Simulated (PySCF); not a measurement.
The same groups moved round the core (n-butane trifluoromethyl+silyl). All species are isolated molecules in the gas phase. One relaxed conformer stands for each flexible species; it need not be the lowest. Strings in code marks are SMILES. All members: neutral, multiplicity 1. Level: B3LYP-D3(BJ)/def2-TZVP // B3LYP-D3(BJ)/def2-SVP (PySCF), beside PBE-D3(BJ)/def2-TZVP // B3LYP-D3(BJ)/def2-SVP (PySCF) at the same geometries. B3LYP has the VWN-RPA correlation part, as in Gaussian.  Orbital energies are measured against the vacuum level.

| species | HOMO, PBE (eV) | HOMO, B3LYP-D3(BJ) (eV) |
|---|---|---|
| `CC[C@@H](C[SiH3])C(F)(F)F` (C–C–C–C torsion 173°, C–C–C–Si torsion -63°) | -7.66 | -8.82 |
| `CCC[C@@H]([SiH3])C(F)(F)F` (C–C–C–C torsion 176°, C–C–C–Si torsion 59°) | -7.64 | -8.79 |
| `C[C@@H](CC[SiH3])C(F)(F)F` (C–C–C–C torsion -64°, C–C–C–Si torsion -177°) | -7.50 | -8.60 |
| `FC(F)(F)CCCC[SiH3]` | -7.44 | -8.52 |
| `CC[C@@H]([SiH3])CC(F)(F)F` (C–C–C–Si torsion -63°, Si–C–C–C torsion -64°) | -7.24 | -8.32 |
| `C[C@@H]([SiH3])[C@H](C)C(F)(F)F` (Si–C–C–C torsion 66°) | -7.23 | withheld |
| `C[C@@H]([SiH3])CCC(F)(F)F` (Si–C–C–C torsion -63°, C–C–C–C torsion -176°) | -7.18 | -8.26 |

Task: Fit y = a + b·x, y being the HOMO at the first level, to the 6 complete rows by least squares, with x = the PBE value in eV. Give a, b and the rms residual, and predict the withheld value.

Result: Means of the 6 rows: x̄ = -7.4433, ȳ = -8.5517 eV. Σ(x − x̄)² = 0.19953 and Σ(x − x̄)(y − ȳ) = 0.23177, so b = 1.162 and a = ȳ − b·x̄ = 0.097 eV. The rms residual is 0.017 eV. At x = -7.23 the line gives -8.30 eV. The run for `C[C@@H]([SiH3])[C@H](C)C(F)(F)F` (Si–C–C–C torsion 66°) gave -8.31 eV, so the line is off by 0.01 eV, within twice the rms residual.

Codes: PySCF.
